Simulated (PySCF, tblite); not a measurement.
Isomers of C6H15PSSi, one GFN2-xTB conformer each. Single-point energies are computed at PBE0/pcSseg-1 (PySCF, gas phase, no added dispersion term), electronic only.

```csv
SMILES,GFN2-xTB relative energy (kJ/mol)
CSCP(C[SiH3])C1CC1,211.4
C[SiH](C)P1CCSCC1,122.4
C[Si]1(C)CC[PH](=S)CC1,43.5
CCP1(=S)CC[SiH2]CC1,0.0
```

Conformers: `[CH3:1][S:2][CH2:3][P:4]([CH2:5][SiH3:6])[CH:7]1[CH2:8][CH2:9]1` with C1–S2–C3–P4 170°, S2–C3–P4–C5 68°, C3–P4–C5–Si6 171°, C3–P4–C7–C8 157°; `[CH3:1][SiH:2]([CH3:3])[P:4]1[CH2:5][CH2:6][S:7][CH2:8][CH2:9]1` with C1–Si2–P4–C5 170°, Si2–P4–C5–C6 -165°, P4–C5–C6–S7 72°, C5–C6–S7–C8 -62°, C6–S7–C8–C9 62°; `[CH3:1][Si:2]1([CH3:3])[CH2:4][CH2:5][PH:6](=[S:7])[CH2:8][CH2:9]1` with C1–Si2–C4–C5 -69°, Si2–C4–C5–P6 -58°, C4–C5–P6–S7 -171°, C5–P6–C8–C9 -60°; `[CH3:1][CH2:2][P:3]1(=[S:4])[CH2:5][CH2:6][SiH2:7][CH2:8][CH2:9]1` with C1–C2–P3–S4 -55°, C2–P3–C5–C6 176°, P3–C5–C6–Si7 -63°, C5–C6–Si7–C8 52°, C6–Si7–C8–C9 -52°.

What does PBE0/pcSseg-1 give for the same structures?

```json
{"SMILES": "C[Si]1(C)CC[PH](=S)CC1", "PBE0/pcSseg-1 E (Eh)": "-1266.01765", "PBE0/pcSseg-1 (kJ/mol)": "0.0", "GFN2-xTB (kJ/mol)": "43.5", "point group": "Cs"}
{"SMILES": "CCP1(=S)CC[SiH2]CC1", "PBE0/pcSseg-1 E (Eh)": "-1266.00293", "PBE0/pcSseg-1 (kJ/mol)": "38.7", "GFN2-xTB (kJ/mol)": "0.0", "point group": "C1"}
{"SMILES": "C[SiH](C)P1CCSCC1", "PBE0/pcSseg-1 E (Eh)": "-1265.98225", "PBE0/pcSseg-1 (kJ/mol)": "92.9", "GFN2-xTB (kJ/mol)": "122.4", "point group": "Cs"}
{"SMILES": "CSCP(C[SiH3])C1CC1", "PBE0/pcSseg-1 E (Eh)": "-1265.90975", "PBE0/pcSseg-1 (kJ/mol)": "283.3", "GFN2-xTB (kJ/mol)": "211.4", "point group": "C1"}
```

GFN2-xTB puts CCP1(=S)CC[SiH2]CC1 lowest instead; measured from each level's own lowest isomer, the values differ by up to 71.9 kJ/mol (CSCP(C[SiH3])C1CC1: 211.4 against 283.3). As drawn, the highest has a three-membered ring, which the lowest lacks.

Which frontier levels, dipoles and rotational constants go with these structures?

| SMILES | HOMO (eV, PBE0/pcSseg-1) | LUMO (eV) | dipole (D) | A, B, C (MHz) |
| --- | --- | --- | --- | --- |
| C[Si]1(C)CC[PH](=S)CC1 | -6.30 | 0.52 | 5.57 | 2089, 541.7, 515.3 |
| CCP1(=S)CC[SiH2]CC1 | -6.40 | 0.71 | 4.11 | 1589, 697.0, 671.2 |
| C[SiH](C)P1CCSCC1 | -6.35 | 0.53 | 1.61 | 2029, 551.0, 471.5 |
| CSCP(C[SiH3])C1CC1 | -6.34 | 0.57 | 2.64 | 1268, 575.2, 417.0 |

What happens when harmonic zero-point energies from GFN2-xTB frequencies are added?

| SMILES | ZPE (kJ/mol) | electronic (kJ/mol) | with ZPE (kJ/mol) |
| --- | --- | --- | --- |
| C[Si]1(C)CC[PH](=S)CC1 | 513.3 | 0.0 | 0.0 |
| CCP1(=S)CC[SiH2]CC1 | 508.6 | 38.7 | 34.0 |
| C[SiH](C)P1CCSCC1 | 509.7 | 92.9 | 89.3 |
| CSCP(C[SiH3])C1CC1 | 490.6 | 283.3 | 260.6 |

The zero-point energies span 22.7 kJ/mol. The order is unchanged.

Wall-clock times with 24 atoms in the input, where recorded: PBE0/pcSseg-1 NMR shielding in PySCF (4 runs), 49 s to 2.8 min each. They ran on one thread of Arm Neoverse V2 (where recorded). The times give a sense of scale. Some hosts were shared with other jobs, which can slow a run.
